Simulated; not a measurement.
Reactions of C₂H₅ClSi₂ (`[SiH3]C#C[SiH2]Cl`).

Isolated molecules relaxed with PBE0-D4/def2-TZVP; ΔE leaves out vibrations. CBS: MP2 limit from def2 TZ/QZ plus the TZ coupled-cluster correction, frozen cores. This one scheme is used for every species. Double bonds are as drawn, so ΔE can hold a change between cis and trans. Functionals use def2-TZVPP. For Ge outer-core shells are correlated without core-valence functions, which leaves a few kJ/mol of doubt a bond. Scalar relativity is left out up to krypton. One conformer a species, not always the lowest.

```tsv
reaction	CCSD(T)/CBS(def2) (eV)
`[SiH3]C#C[SiH2]Cl` + `C/C=N/C` → `C/C=N\[SiH2]Cl` + `CC#C[SiH3]`	-0.52
`[SiH3]C#C[SiH2]Cl` + PH₃ → `P[SiH2]Cl` + `C#C[SiH3]`	?
`[SiH3]C#C[SiH2]Cl` + `CC[Si]OC` → `CC[Si]O[SiH3]` + `CC#C[SiH2]Cl`	?
`[SiH3]C#C[SiH2]Cl` + `BN[SiH2][SiH3]` → `BN([SiH2][SiH3])[SiH2]Cl` + `C#C[SiH3]`	-0.22
`[SiH3]C#C[SiH2]Cl` + `CN[SiH2]Cl` → `CN([SiH2]Cl)[SiH2]Cl` + `C#C[SiH3]`	-0.32
`[SiH3]C#C[SiH2]Cl` + `C[NH][GeH2][Cl]` → `C[N]([SiH2]Cl)[GeH2][Cl]` + `C#C[SiH3]`	-0.35
`[SiH3]C#C[SiH2]Cl` + `CC(O)N[SiH3]` → `OC([SiH3])N[SiH3]` + `CC#C[SiH2]Cl`	0.52
`[SiH3]C#C[SiH2]Cl` + `O[SiH2]F` → `F[SiH2]Cl` + `O[SiH2]C#C[SiH3]`	0.11
`[SiH3]C#C[SiH2]Cl` + `COC(C)=O` → `CC(=O)O[SiH2]Cl` + `CC#C[SiH3]`	-1.25
`[SiH3]C#C[SiH2]Cl` + H₂ → `C#C[SiH3]` + `[SiH3]Cl`	?
```

Fill in the missing values. (An estimate is asked.)

The program gave: `[SiH3]C#C[SiH2]Cl` + PH₃ → `P[SiH2]Cl` + `C#C[SiH3]`: +0.17 eV; `[SiH3]C#C[SiH2]Cl` + `CC[Si]OC` → `CC[Si]O[SiH3]` + `CC#C[SiH2]Cl`: -1.50 eV; `[SiH3]C#C[SiH2]Cl` + H₂ → `C#C[SiH3]` + `[SiH3]Cl`: +0.19 eV.

Largest T1 diagnostic: 0.014, for `COC(C)=O`.

Wall-clock times of runs on species here (2 to 15 atoms): PBE0-D4/def2-TZVPP single point (25 runs), 0.05 to 7 s each on 2 to 4 threads, plus one NVIDIA H100 GPU for 3 of the runs; PBE0-D4/def2-TZVP vibrational analysis (18 runs), 0.15 s to 5.9 min each on 2 to 4 threads. They ran on various AMD EPYC, Arm Neoverse and Intel Xeon processors (where recorded). Some hosts and some GPUs were shared with other jobs. The program was a development build.
